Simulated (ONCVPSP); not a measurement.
What one change does to a pseudopotential (radon (Rn), ONCV)

| Quantity | Value |
| --- | --- |
| Element | Rn |
| Generator | ONCVPSP 4.0.1 |
| Type | optimised norm-conserving Vanderbilt (ONCV) |
| Functional | BLYP |
| Relativity | fully relativistic |
| Frozen core | [Kr] 4d10 4f14 |
| Valence charge | 26 |
| Reference configuration | 5s2 5p6 5d10 6s2 6p4 (charge +2) |
| Partial waves | 5s+6s: rc 1.30 bohr, ncon 4, nbas 8, qcut 11.2 1/bohr, 2 projectors; 5p+6p: rc 1.15 bohr, ncon 5, nbas 9, qcut 10.4 1/bohr, 3 projectors, debl 1.1 Ha; 5d: rc 1.00 bohr, ncon 4, nbas 8, qcut 9.4 1/bohr, 1 projector |
| Local potential | polynomial inside 0.90 bohr (lpopt 2, dvloc0 0 Ha) |
| Core correction | Teter function, fcfact 3, rcfact 1.5 |

Open shells are filled in proportion to 2j + 1.

Change: s: nproj 4.

Cutoffs: the cutoffs (Ha) at which the residual kinetic energy of the hardest occupied pseudo-wave falls to 1 and 0.1 mHa per electron; they do not see the model core or the augmentation charge, which bear on the density cutoff. Errors are all-electron minus pseudo energies relative to the spin-unpolarised reference configuration.

Q: What does the change do?

A: The potential gets neither clearly harder nor softer (53 Ha and 184 Ha → 53 Ha and 184 Ha); the miss of the reference levels goes from 0.00 to 0.20 eV; the errors of the 4 common tests hardly move; the range in which the s phases agree narrows (upper end at the end of the scan → 2.6); neither file shows a bound ghost.

| quantity | base | changed |
| --- | --- | --- |
| cutoff, loose | 53 Ha | 53 Ha |
| cutoff, tight | 184 Ha | 184 Ha |
| bound ghosts | none | none |
| GHOST(+) flags under 300 eV | none | s at 74.6 eV |
| largest miss of a reference level, eV | 0.00 | 0.20 |
| error for 5s2 5p6 5d10 6s2 6p6, meV [ΔE -32.33 eV] | -2.2 | -2.2 |
| error for 5s2 5p6 5d10 6s2 6p5, meV [ΔE -20.49 eV] | -1.2 | -1.2 |
| error for 5s2 5p6 5d10 6s2 6p3, meV [ΔE 29.88 eV] | +1.4 | +1.4 |
| error for 5s2 5p6 5d9 6s2 6p6, meV [ΔE 20.36 eV] | -4.3 | -4.0 |
| s: phases at 1.32 bohr within 0.05 rad from the reference energy up to (Ha; the scan ends near 5) | to the end of the scan | 2.6 |
| p3/2: phases at 1.17 bohr within 0.05 rad from the reference energy up to (Ha; the scan ends near 5) | to the end of the scan | to the end of the scan |
| p1/2: phases at 1.17 bohr within 0.05 rad from the reference energy up to (Ha; the scan ends near 5) | to the end of the scan | to the end of the scan |
| d5/2: phases at 1.02 bohr within 0.05 rad from the reference energy up to (Ha; the scan ends near 5) | to the end of the scan | to the end of the scan |
| d3/2: phases at 1.02 bohr within 0.05 rad from the reference energy up to (Ha; the scan ends near 5) | to the end of the scan | to the end of the scan |
| rms error of d²Exc/dni dnj with the model core, mHa | 3.56 | 3.53 |

Timing: of two timed runs behind this, the shorter took 9.6 s of wall time and the longer 11 s, on one thread (processor not recorded).
